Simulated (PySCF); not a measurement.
**Fine-structure interval of Rf(91+) by level of theory**

Rf(91+) [Ne] 3s2 3p1 [3p1/2^1, M_J = 1/2] → Rf(91+) [Ne] 3s2 3p1 [3p3/2^1, M_J = 3/2], as a difference of total energies. All numbers are calculated (PySCF 2.14, the two-component X2C-1e Hamiltonian, in an even-tempered Gaussian basis (17 s from 43 bohr⁻², ratio 2.4; 15 p from 55 bohr⁻², ratio 2.4; 4 d from 180 bohr⁻², ratio 2.6; 4 f from 270 bohr⁻², ratio 2.6)). Correlated levels: 1s2 frozen; the 48 highest virtual spinors dropped. "Screened" scales the spin-orbit matrix elements by Boettger's factors to mimic the two-electron term; Breit and QED terms are absent.

```json
{"method": "GHF (screened spin-orbit)", "fine-structure interval (cm⁻¹)": "16268000"}
{"method": "GMP2 (screened spin-orbit)", "fine-structure interval (cm⁻¹)": "16256000"}
{"method": "GHF (bare spin-orbit)", "fine-structure interval (cm⁻¹)": "16685000"}
```
